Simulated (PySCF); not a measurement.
**The 46-electron isoelectronic series, non-relativistic**

All values are computed (PySCF 2.14, energy differences of UHF-based or UKS calculations, no spin-orbit coupling). Each ion has its own even-tempered basis scaled to its charge (18s12p9d4f3g for the first); frozen: [Ar] 3d10. Ionisation energies in eV.

```csv
ion,configuration,UHF,LDA,PBE,PBE0,r2SCAN,MP2 (outer shells),"NIST (with spin-orbit, Breit and QED)"
U⁴⁶⁺,[Kr] 4d10 (1S),2591.4,2591.4,2591.3,2591.9,2592.4,2591.8,2578 ± 4 (t)
Pu⁴⁸⁺,[Kr] 4d10 (1S),2787.5,2787.5,2787.4,2788.0,2788.5,2787.9,2774 ± 4 (t)
Cm⁵⁰⁺,[Kr] 4d10 (1S),2990.4,2990.4,2990.2,2990.9,2991.3,2990.8,2976 ± 4 (t)
Cf⁵²⁺,[Kr] 4d10 (1S),3200.3,3200.2,3200.1,3200.7,3201.2,3200.7,3186 ± 4 (t)
Fm⁵⁴⁺,[Kr] 4d10 (1S),3416.9,3416.8,3416.7,3417.3,3417.8,3417.3,3403 ± 5 (t)
No⁵⁶⁺,[Kr] 4d10 (1S),3640.8,3640.7,3640.5,3641.2,3641.7,3641.2,3627 ± 5 (t)
Rf⁵⁸⁺,[Kr] 4d10 (1S),3871.5,3871.3,3871.1,3871.8,3872.4,3871.9,3857 ± 6 (t)
Hs⁶²⁺,[Kr] 4d10 (1S),4351.9,4351.6,4351.5,4352.2,4352.8,4352.3,4339 ± 15 (t)
Ds⁶⁴⁺,[Kr] 4d10 (1S),4603.2,4602.9,4602.8,4603.5,4604.1,4603.6,4590 ± 24 (t)
```

Interpolate the row of Sg⁶⁰⁺.

configuration [Kr] 4d10 (1S); UHF 4107.7; LDA 4107.5; PBE 4107.4; PBE0 4108.1; r2SCAN 4108.6; MP2 (outer shells) 4108.1; NIST (with spin-orbit, Breit and QED) 4095 ± 10 (t).

Each ion has its own basis, so a series isn't perfectly smooth.

NIST values marked (s) are semi-empirical, (t) theoretical. Open shells are high-spin determinants of the terms that Hund's rules give.

All relativistic terms are absent from the calculated values; where these lie close to NIST, scalar and spin-orbit shifts of opposite sign can cancel.
